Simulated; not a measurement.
Results of a calculation; reference values are marked as such.
Correlation energies from several functionals, in hartree. Species: Li [He] 2s1; Mc [Rn] 5f14 6d10 7s2 7p3; Bh [Rn] 5f14 6d5 7s2; Cu [Ar] 3d10 4s1; Kr [Kr]. Code: a radial shooting solver on a logarithmic mesh with Libxc functionals. Model: non-relativistic Kohn-Sham, exchange-only B88, spin-polarised, spherical densities, point nucleus. Every spin shell is full or empty, so the densities are truly spherical. Functionals are evaluated on that one density, not self-consistently.

\begin{tabular}{lrrrrr}
functional & Li & Mc & Bh & Cu & Kr \\ \hline
PW92 & -0.15059 & -12.515 & -11.538 & -2.5412 & -3.2670 \\
VWN5 & -0.15126 & -12.562 & -11.583 & -2.5534 & -3.2816 \\
PZ & -0.14996 & -12.532 & -11.548 & -2.5363 & -3.2652 \\
Wigner & -0.10412 & -6.1762 & -5.7059 & -1.5119 & -1.9078 \\
PBE & -0.050770 & -7.6150 & -6.9741 & -1.3387 & -1.7615 \\
P86 & -0.052066 & -8.5129 & -7.8050 & -1.5224 & -2.0040 \\
PW91 & -0.056910 & -8.1333 & -7.4555 & -1.4538 & -1.9091 \\
AM05 & -0.13148 & -11.882 & -10.942 & -2.3380 & -3.0188 \\
r2SCAN & -0.045914 & -7.6688 & -7.0491 & -1.3705 & -1.7726 \\
B95 & -0.053922 & -9.5371 & -8.7225 & -1.5965 & -2.1098 \\
Tao-Mo & -0.034404 & -7.4816 & -6.8495 & -1.2751 & -1.6828 \\
\end{tabular}

Timing: 5 timed runs behind this needed 0.12 to 0.54 s of wall time each (median 0.29 s), on one thread (processor not recorded).
